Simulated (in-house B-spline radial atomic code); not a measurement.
RPA and G0W0 for Ts²⁺, [Rn] 5f14 6d10 7s2 7p3, highest spin, as one setting changes: the radius of a hard wall (bohr). Start: PBE0. A dash marks a level of low quasi-particle weight. Computed with an all-electron radial atomic-structure program (B-spline basis): all electrons, scalar-relativistic (spin-free one-electron X2C), finite nucleus, each spin shell either full or empty, empty states to l = 9 with an (l + 1/2)⁻⁴ tail; G0W0 by contour deformation at full frequency.

The configuration is carried over from the isoelectronic series.

Without the two-electron picture change, the correlation of inner shells comes somewhat too large for so heavy an element.

Spin-orbit coupling, left out, splits p levels strongly here.

```csv
radius of a hard wall (bohr),mean-field level (eV),G0W0 level (eV),RPA correlation (Eh)
2.5,24.589,7p up 19.219,-11.429
3,-3.902,7p up -8.745,-11.355
3.5,-15.050,7p up -19.476,-11.32
4,?,?,?
5,-22.901,7p up -26.671,-11.286
6,?,?,?
8,-23.724,7p up -27.244,-11.276
12,-23.728,7p up -27.242,-11.272
```

Question: What belongs in the row for 6?

Answer: mean-field level (eV): -23.567; G0W0 level (eV): 7p up -27.169; RPA correlation (Eh): -11.28.

Question: What belongs in the row for 4?

Answer: mean-field level (eV): -19.789; G0W0 level (eV): 7p up -23.919; RPA correlation (Eh): -11.302.

Cost: 7 timed runs behind this needed 9 to 11 s of wall time each (median 9.8 s), on one thread (processor not recorded).
